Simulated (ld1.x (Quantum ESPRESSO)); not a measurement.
## silicon: PAW pseudisation with PBE, fully relativistic reference atom.

| Item | Value |
| --- | --- |
| Element | Si |
| Generator | ld1.x (Quantum ESPRESSO) 7.5 |
| Type | PAW |
| Functional | PBE |
| Relativity | fully relativistic |
| Frozen core | [Ne] |
| Valence charge | 4 |
| Reference configuration | 3s2 3p2 |
| Partial waves | 3s (bound): rcut 1.60, rcutus 1.85 bohr; 3s channel at -0.45 Ry: rcut 1.60, rcutus 1.85 bohr; 3p (bound): rcut 1.75, rcutus 2.30 bohr; 3p channel at 0.7 Ry: rcut 1.75, rcutus 2.30 bohr |
| Local potential | all-electron potential smoothed inside 1.45 bohr (lloc = -2) |
| Core correction | Bessel-smoothed model core inside 1.20 bohr |
| Augmentation charge | PSQ, inside the norm-conserving radii |

Open shells are filled in proportion to 2j + 1 (rel_dist='average').

All-electron outer shells of the reference configuration (PBE, scalar-relativistic, ld1.x):

```json
{"shell": "2s", "level (eV)": "-139.50", "outermost node (bohr)": "0.15", "outermost maximum (bohr)": "0.45"}
{"shell": "2p", "level (eV)": "-95.56", "outermost node (bohr)": "–", "outermost maximum (bohr)": "0.39"}
{"shell": "3s", "level (eV)": "-10.81", "outermost node (bohr)": "0.72", "outermost maximum (bohr)": "1.80"}
{"shell": "3p", "level (eV)": "-4.08", "outermost node (bohr)": "0.72", "outermost maximum (bohr)": "2.17"}
```

Question: Does the generator finish with these settings?

Answer: Yes, a potential is produced and its reference levels are reproduced.

Question: Tests: 3s2 3p1; 3s2 3p0; 3s1 3p0; 3s2 3p2.3; 3s2 3p1.5; 3s1 3p3; 3s0 3p4. Which has the largest error in its energy relative to the reference configuration, and how large is it?

Answer: 3s1 3p0, with -56 meV (all-electron minus pseudo) on +57.70 eV.

The ghost test of this file was not conclusive.

The run behind this needed 1.6 s (wall time) on one thread (processor not recorded).
